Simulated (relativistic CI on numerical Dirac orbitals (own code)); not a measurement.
**Fm³⁺: computed level list**

Method of calculation: Dirac-Coulomb-Breit CI, separate exchange-only KLI orbitals for each configuration, model QED, valence Slater integrals scaled by 0.8 (own radial code, finite nucleus).

Configurations in the expansion (outside the closed core [Rn]): 5f11.

The lowest level is 5f11 4I°_15/2, with 89 % of that term; Hund's rules for 5f11 give 4I° with J = 15/2, in agreement.

| No. | Configuration | Term | J | E (cm⁻¹) | % | Next component (%) | Lifetime (s) |
| --- | --- | --- | --- | --- | --- | --- | --- |
| 1 | 5f11 | 4I° | 15/2 | 0.0 | 89 | 10 2K° |  |
| 2 | 5f11 | 2G° | 9/2 | 8806.0 | 42 | 36 4F° |  |
| 3 | 5f11 | 2H° | 11/2 | 10739.7 | 54 | 23 4G° | 6.76e+01 |
| 4 | 5f11 | 4I° | 13/2 | 12697.1 | 97 | 3 2K° | 1.42e-02 |
| 5 | 5f11 | 2P° | 3/2 | 13890.3 | 35 | 29 2D° |  |
| 6 | 5f11 | 4I° | 9/2 | 19990.3 | 34 | 32 4F° | 2.64e-02 |
| 7 | 5f11 | 2D° | 5/2 | 21214.3 | 48 | 40 4F° | 7.67e-01 |
| 8 | 5f11 | 4G° | 11/2 | 22268.7 | 48 | 47 4I° | 2.34e-02 |
| 9 | 5f11 | 4F° | 7/2 | 22972.2 | 83 | 12 2G° | 2.13e-02 |
| 10 | 5f11 | 4S° | 3/2 | 24529.7 | 46 | 29 4F° | 3.07e-02 |
| 11 | 5f11 | 2G° | 7/2 | 25993.2 | 35 | 32 4G° | 7.81e-02 |
| 12 | 5f11 | 2K° | 15/2 | 26318.2 | 76 | 14 2L° | 1.61e-02 |
| 13 | 5f11 | 4G° | 9/2 | 27748.3 | 60 | 19 4F° | 1.71e-02 |
| 14 | 5f11 | 2H° | 11/2 | 31385.3 | 52 | 31 4I° | 8.06e-03 |
| 15 | 5f11 | 2D° | 5/2 | 31708.3 | 41 | 28 4D° | 3.22e-02 |
| 16 | 5f11 | 2P° | 1/2 | 32315.2 | 85 | 15 4D° | 2.22e-02 |
| 17 | 5f11 | 2K° | 13/2 | 33129.8 | 58 | 41 2I° | 5.50e-02 |
| 18 | 5f11 | 4I° | 9/2 | 34413.8 | 41 | 28 4G° | 9.56e-03 |
| 19 | 5f11 | 4F° | 3/2 | 34803.5 | 31 | 23 2D° | 1.52e-02 |
| 20 | 5f11 | 4G° | 5/2 | 35667.8 | 50 | 20 2F° | 2.67e-02 |
| 21 | 5f11 | 4D° | 7/2 | 36454.3 | 76 | 11 2G° | 3.17e-02 |
| 22 | 5f11 | 2I° | 11/2 | 36544.0 | 56 | 34 2H° | 2.20e-02 |
| 23 | 5f11 | 2L° | 17/2 | 37413.7 | 100 |  | 2.10e-01 |
| 24 | 5f11 | 4G° | 7/2 | 41081.5 | 47 | 43 2G° | 1.37e-02 |
| 25 | 5f11 | 2D° | 5/2 | 41857.0 | 49 | 28 4F° | 8.71e-03 |
| 26 | 5f11 | 4D° | 3/2 | 43921.0 | 38 | 21 2P° |  |
| 27 | 5f11 | 2H° | 9/2 | 43977.3 | 80 | 19 2G° |  |
| 28 | 5f11 | 2I° | 13/2 | 45044.9 | 58 | 39 2K° |  |
| 29 | 5f11 | 2D° | 3/2 | 49307.8 | 43 | 25 2P° |  |
| 30 | 5f11 | 2L° | 15/2 | 49970.6 | 86 | 14 2K° |  |
| 31 | 5f11 | 2H° | 9/2 | 50194.7 | 50 | 23 2G° |  |
| 32 | 5f11 | 4D° | 5/2 | 51457.6 | 45 | 27 2D° |  |
| 33 | 5f11 | 4D° | 1/2 | 51833.2 | 85 | 15 2P° |  |
| 34 | 5f11 | 2F° | 7/2 | 53198.4 | 57 | 16 4G° |  |
| 35 | 5f11 | 2H° | 11/2 | 53303.3 | 55 | 41 2I° |  |
| 36 | 5f11 | 2G° | 7/2 | 56586.4 | 80 | 20 2F° |  |
| 37 | 5f11 | 2D° | 3/2 | 64496.4 | 62 | 21 4D° |  |
| 38 | 5f11 | 2F° | 5/2 | 65834.9 | 72 | 17 2D° |  |
| 39 | 5f11 | 2G° | 9/2 | 66042.4 | 85 | 13 2H° |  |
| 40 | 5f11 | 2F° | 5/2 | 80722.8 | 90 | 4 4G° |  |
| 41 | 5f11 | 2F° | 7/2 | 86881.6 | 92 | 6 2G° |  |

Energies count from the lowest computed level; ° marks odd parity; lifetimes are radiative, by E1, M1, E2, M2 decay to levels of this space only; some are left blank where a channel outside the calculation adds to the decay or the decay crosses a small, uncertain gap.

The mean weight of the leading LS term, summed over parents, in these 41 levels is 61 %, and that of the leading jj configuration (from the same eigenvectors) 82 %, so jj coupling describes them better and the LS labels are nominal.

One configuration and one scale for all Slater integrals: terms of lower spin can come out thousands of cm⁻¹ low, and their order can be wrong.

LS names give the leading component of a level, which can be under half, so a name can repeat, a term be missing and a line seem to break the LS rules.

Time and hardware: the run behind this took 0.18 s on one thread (processor not recorded).
